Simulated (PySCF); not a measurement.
Gas-phase reaction: 2 InH + 6 Cl + 2 NH3 → 2 InCl3.NH3 + H2

Energies from PySCF, thermal terms from the rigid-rotor harmonic-oscillator model, ideal gas at 1 bar. † marks an energy on the PBE0/def2-TZVP geometry and frequencies; other levels use their own. MP2 freezes the core. Open shells (unrestricted): Cl (multiplicity 2); the rest are closed-shell singlets. Spin-orbit splitting is ignored; it lowers the true energy and changes the entropy of Cl. In: scalar-relativistic def2 core potential, no spin-orbit coupling. Adducts (InCl3.NH3) have no counterpoise correction, and HF, PBE, BLYP, B3LYP and PBE0 lack dispersion. InH, InCl3.NH3: computed as isolated molecules; such fragments, hydroxides, amides, oligomers or adducts are transient or little studied in the gas. MP2 isn't extrapolated to the basis-set limit.

| level | ΔH°(298 K), kJ |
|---|---|
| HF/def2-TZVP† | -1664 |
| M06-2X/def2-TZVP† | [?] |
| MP2/def2-SVP† | [?] |
| MP2/def2-TZVPP† | [?] |
| PBE/def2-SVP | -2140 |
| PBE/def2-TZVP† | -2101 |
| PBE0/def2-TZVP | -2107 |
| r2SCAN/def2-TZVP† | [?] |

Fill in the missing entries.


- M06-2X/def2-TZVP†, ΔH°(298 K), kJ: -2211
- MP2/def2-SVP†, ΔH°(298 K), kJ: -2132
- MP2/def2-TZVPP†, ΔH°(298 K), kJ: -2194
- r2SCAN/def2-TZVP†, ΔH°(298 K), kJ: -2171
